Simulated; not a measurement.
Reactions of `F[SiH](F)C#C[SiH3]`.

Program: an electronic-structure code. Geometries: PBE0-D4/def2-TZVP. ΔE: electronic, gas phase. CBS: MP2 limit from def2 TZ/QZ plus the TZ coupled-cluster correction, frozen cores. This one scheme is used for every species. Functionals use def2-TZVPP. One conformer a species, not always the lowest.

```json
{"reaction": "`F[SiH](F)C#C[SiH3]` + H₂S → `[SiH3]C#CS` + `F[SiH2]F`", "ωB97M-V (eV)": "0.81", "CCSD/CBS(def2) (eV)": "0.86", "B2PLYP (eV)": "0.77", "MP2/CBS(def2) (eV)": "0.80", "CCSD(T)/CBS(def2) (eV)": "0.84"}
{"reaction": "`F[SiH](F)C#C[SiH3]` + `C=C[SiH2]O` → `C=C[SiH2]O[SiH](F)F` + `C#C[SiH3]`", "ωB97M-V (eV)": "-1.10", "CCSD/CBS(def2) (eV)": "-1.13", "B2PLYP (eV)": "-1.07", "MP2/CBS(def2) (eV)": "-1.07", "CCSD(T)/CBS(def2) (eV)": "-1.09"}
{"reaction": "`F[SiH](F)C#C[SiH3]` + `C=C[SiH2]S` → `C=C[SiH2]S[SiH](F)F` + `C#C[SiH3]`", "ωB97M-V (eV)": "-0.37", "CCSD/CBS(def2) (eV)": "-0.31", "B2PLYP (eV)": "-0.25", "MP2/CBS(def2) (eV)": "-0.36", "CCSD(T)/CBS(def2) (eV)": "-0.33"}
{"reaction": "`F[SiH](F)C#C[SiH3]` + `F[SiH2]C[SiH3]` → `F[SiH]([SiH3])C[SiH3]` + `C#C[SiH](F)F`", "ωB97M-V (eV)": "0.43", "CCSD/CBS(def2) (eV)": "0.44", "B2PLYP (eV)": "0.49", "MP2/CBS(def2) (eV)": "0.51", "CCSD(T)/CBS(def2) (eV)": "0.42"}
{"reaction": "`F[SiH](F)C#C[SiH3]` + `OBCO` → `OCBO[SiH3]` + `C#C[SiH](F)F`", "ωB97M-V (eV)": "-0.41", "CCSD/CBS(def2) (eV)": "-0.45", "B2PLYP (eV)": "-0.41", "MP2/CBS(def2) (eV)": "-0.41", "CCSD(T)/CBS(def2) (eV)": "-0.42"}
```

Largest T1 diagnostic: 0.013, for `[SiH3]C#CS`.

Wall times of runs on species here (3 to 14 atoms): PBE0-D4/def2-TZVPP single point (14 runs), 0.25 to 5.5 s each on 2 to 4 threads, plus one NVIDIA H100 GPU for 3 of the runs; PBE0-D4/def2-TZVP vibrational analysis (9 runs), 2.9 s to 4 min each on 2 to 4 threads. They ran on various AMD EPYC and Arm Neoverse processors (where recorded). Some hosts and some GPUs were shared, so the times are rough. The program was a development build.
